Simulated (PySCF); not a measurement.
Several orderings of computed values.

Species are written as SMILES; each is one conformer at its optimised geometry, gas phase, non-relativistic unless stated; the electronic structure was computed with PySCF and density fitting.

The conformers computed, where there is a choice (atom-mapped SMILES and torsion angles):
- `[CH3:1][CH:2]([CH3:3])[CH2:4][P:5]1[CH2:6][CH2:7]1`: C1–C2–C4–P5 -172°, C2–C4–P5–C6 139°
- `[CH3:1][c:2]1[cH:3][cH:4][cH:5][cH:6][c:7]1[CH+:8][F:9]`: C6–C7–C8–F9 0°
- `[CH2:1]=[CH:2][P:3]([CH3:4])([CH3:5])=[CH:6][CH3:7]`: C1–C2–P3–C4 142°
- `[CH:1]#[C:2]/[C:3]([CH:4]=[CH2:5])=[CH:6]/[NH:7][CH:8]=[O:9]`: C2–C3–C4–C5 0°, C3–C6–N7–C8 180°, C6–N7–C8–O9 0°
- `[CH3:1][S@@:2](=[O:3])[c:4]1[cH:5][c:6]([NH2:7])[cH:8][o:9]1`: C1–S2–C4–C5 -116°, H–N7–C6–C5 161°, H–N7–C6–C5 27°
- `[CH3:1][CH2:2][CH2:3][CH:4][F:5]`: C1–C2–C3–C4 -178°, C2–C3–C4–F5 78°
- `[F:1][CH:2]([F:3])[C@H:4]1[CH2:5][CH2:6]/[C:7]1=[CH:8]/[CH2:9][Cl:10]`: F1–C2–C4–C5 69°, C7–C8–C9–Cl10 110°
- `[CH3:1]/[N:2]=[C:3]/[C:4]#[C:5][CH2:6][NH2:7]`: N2–C3–C4–C5 180°, C4–C5–C6–N7 0°, H–N7–C6–C5 59°, H–N7–C6–C5 -59°
- `[H]/[C:1]=[N:2]/[N:3]([CH:4]=[CH2:5])[CH:6]=[CH2:7]`: C1–N2–N3–C4 1°, N2–N3–C4–C5 171°, N2–N3–C6–C7 -5°
- `[O:1]=[CH:2][O:3][SiH:4][P:5]([SiH3:6])[SiH3:7]`: O1–C2–O3–Si4 0°, C2–O3–Si4–P5 -34°, O3–Si4–P5–Si6 175°

The conformers of `F[C@@H]1[SiH2]SCS[C@H]1F` aren't listed.

Problem. Rank by lowest singlet excitation, highest first (TDDFT B3LYP/def2-SVPD at GFN2-xTB geometries).
A. `F[C@@H]1[SiH2]SCS[C@H]1F`
B. `CC(C)CP1CC1`
C. `Cc1ccccc1[CH+]F`
D. `C(C)=P(C=C)(C)C`

Solution. B (6.18 eV), A (5.04 eV), D (3.09 eV), C (2.89 eV).

Problem. Rank by lowest triplet excitation (Tamm–Dancoff), highest first (TDA B3LYP/def2-SVPD at GFN2-xTB geometries).
A. `C(=O)N/C=C(/C#C)C=C`
B. `CP(C=C)(=CC)C`
C. `Cc1ccccc1[CH+]F`
D. `CC(C)CP1CC1`
E. `[S@@](C)(=O)c1cc(co1)N`
F. `F[C@@H]1[SiH2]SCS[C@H]1F`
G. `C=[P@@]1(C)CC[C@H]1C`

Solution. D (5.26 eV), F (4.64 eV), G (4.08 eV), E (3.46 eV), A (2.65 eV), B (2.30 eV), C (2.01 eV).

Problem. Rank by smallest rotational constant, lowest first (GFN2-xTB).
A. `FC(F)[C@H]1CC/C1=C/CCl`
B. `C/N=[C]/C#CCN` [radical]
C. `C=CP(C)(C)=CC`
D. `CC(C)CP1CC1`
E. `CCC[CH]F` [radical]
F. `Cc1ccccc1[CH+]F`

Solution. A (0.510 GHz), B (0.825 GHz), F (0.938 GHz), D (1.069 GHz), C (1.392 GHz), E (2.142 GHz).

Problem. By how much do the two ends of that ranking differ?

Solution. By 1.632 GHz, between `CCC[CH]F` [doublet state] and `FC(F)[C@H]1CC/C1=C/CCl`.

Problem. Rank by isotropic g value, highest first (unrestricted B3LYP/pcH-1, mean-field spin–orbit at GFN2-xTB geometries).
A. `O=CO[SiH]P([SiH3])[SiH3]` [radical]
B. `CCC[CH]F` [radical]
C. `[H]/[C]=N/N(C=C)C=C` [radical]
D. `C(N)C#C/[C]=N/C` [radical]

Solution. A (2.00387), B (2.00370), C (2.00158), D (2.00028).

Problem. Rank by static isotropic polarisability, lowest first (B3LYP/def2-SVPD at GFN2-xTB geometries).
A. `CC(C)CP1CC1`
B. `F[C@@H]1[SiH2]SCS[C@H]1F`
C. `C#C/C(C=C)=C/NC=O`
D. `CC1=CC=CC=C1[CH+]F`

Solution. D (91.9 au), A (97.8 au), B (101.0 au), C (110.2 au).

Problem. By how much do the two ends of that ranking differ?

Solution. By 18.3 au, between `C#C/C(C=C)=C/NC=O` and `Cc1ccccc1[CH+]F`.

Problem. Rank by HOMO–LUMO gap, lowest first (B3LYP/def2-SVPD at GFN2-xTB geometries).
A. `F[C@@H]1[SiH2]SCS[C@H]1F`
B. `C=[P@@]1(C)CC[C@H]1C`
C. `C(=C)P(C)(C)=CC`
D. `C#C/C(C=C)=C/NC=O`

Solution. C (3.63 eV), D (4.40 eV), B (5.21 eV), A (6.09 eV).

Cost: 12 timed runs behind this (inputs of 13 to 20 atoms) took 38 s to 4.3 min of wall time each (median 87 s), on one thread of various AMD EPYC, Arm Neoverse and Intel Xeon processors (where recorded). Some hosts were shared with other jobs.
